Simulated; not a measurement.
Reactions of `C=C[Se]CC`.

Program: an electronic-structure code. Geometries: PBE0-D4/def2-TZVP. ΔE: electronic, gas phase. CCSD(T)/CBS is the MP2 limit (def2-TZVPP, def2-QZVPP) plus CCSD(T) − MP2 in def2-TZVPP, frozen cores. This one scheme is used for every species. DFT in def2-TZVPP. Elements past krypton have def2 core potentials. For Se, Sn outer-core shells are correlated without core-valence functions, which leaves a few kJ/mol of doubt a bond. Scalar relativity is left out up to krypton. Each species was taken in one conformer, which may not be the lowest.

```
                                                                        reaction  CCSD(T)/CBS(def2) (eV)
                               `C=C[Se]CC` + `C[SiH3]` → `CC[Se][SiH2]C` + `C=C`                   -0.97
`C=C[Se]CC` + `[CH3][SnH]([CH3])[CH3]` → `C=C[Se][Sn]([CH3])([CH3])[CH3]` + `CC`                       ?
                              `C=C[Se]CC` + `[SiH3]S` → `C=CS[SiH3]` + `CC[SeH]`                    0.13
                   `C=C[Se]CC` + `[OH][AlH][OH]` → `C=C[O][AlH][OH]` + `CC[SeH]`                    0.38
```

Question: Fill in the missing values. (Estimate.)

Answer: The calculation gave: `C=C[Se]CC` + `[CH3][SnH]([CH3])[CH3]` → `C=C[Se][Sn]([CH3])([CH3])[CH3]` + `CC`: -1.35 eV.

Largest T1 diagnostic: 0.013, for `C=C[O][AlH][OH]`.

Wall-clock times of runs on species here: PBE0-D4/def2-TZVP vibrational analysis (8 runs), 11 s to 3.6 min each. They ran on 2 to 4 threads of various AMD EPYC, Arm Neoverse and Intel Xeon processors (where recorded). Some shared hosts; development build.
